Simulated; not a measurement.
An input meant for GaH2(CCH) (C₂H₃Ga) (charge 0, singlet).

```yaml
crystal:
  periodic: [false, false, false]
  atoms:
    - {symbol: Ga, position_ang: [0.650879, 1.127007, 0.008471]}
    - {symbol: H, position_ang: [2.217535, 1.069738, 0.053020]}
    - {symbol: H, position_ang: [-0.178597, 2.457546, -0.027162]}
    - {symbol: C, position_ang: [-0.311438, -0.536267, -0.003125]}
    - {symbol: C, position_ang: [-0.921083, -1.594272, -0.011823]}
    - {symbol: H, position_ang: [-1.457296, -2.523752, -0.019391]}
basis:
  gaussian: {orbitals: cc-pVTZ-DK, fitting: {mean_field: cc-pVTZ-jkfit}}
total_charge: -3
magnetization: {spin_polarized: true, initial_magnetization: 1}
hamiltonian: {xc: {name: wB97M-V}}
scf: {omitted_lower_state_checks: [starts]}
```

```sh
$ dft run in.yaml --threads 4 --pin off --events-out ev --progress --plain --max-ram 3916MiB
```

Shortened log:

```
Functional definition: wB97M-V
455 factors; integrals over basis functions are off by at most 7.4e-1 eV
455 factors; integrals over basis functions are off by at most 3.1e-6 eV
mean field evaluation 1: about -54964.6076 eV, gradient 6.2e1 eV
mean field evaluation 2: about -54870.7785 eV, gradient 1.4e2 eV
mean field evaluation 4: about -54995.9716 eV, gradient 1.1e1 eV
mean field evaluation 8: about -54996.6134 eV, gradient 2.5e-1 eV
mean field evaluation 16: about -54996.6249 eV, gradient 1.0e-3 eV
mean field -54996.62489932 eV, -2021.0886869988 hartree, gradient 5.6e-5 eV, S^2 0.751057; 0 other end points of the search recorded, 0 dependent functions left out
reference -54996.62494084 eV, -2021.0886885247 hartree; 25, 24 occupied and 120, 121 virtual orbitals, 455 factors
Total energy: -54996.62494084 eV, -2021.0886885247 hartree
Relativity: scalar
Checks for a lower state left out: starts
```

In this input the charge is far from what the species holds (-3 typed, 0 meant). The run converged. The result belongs to that input, not to the species as meant.

DK, ANO-RCC and x2c sets are all-electron and run with scalar relativity unless a key says otherwise. A multiply charged anion in the gas phase is held together partly by the finite basis. The highest occupied level of an anion often lies above zero with these methods, and sets without diffuse functions describe the outer electron poorly.

The calculation behind this (6 atoms in its input) needed 8.5 s of wall time on 4 threads of Arm Neoverse V1. The host was shared, and the program was a development build.
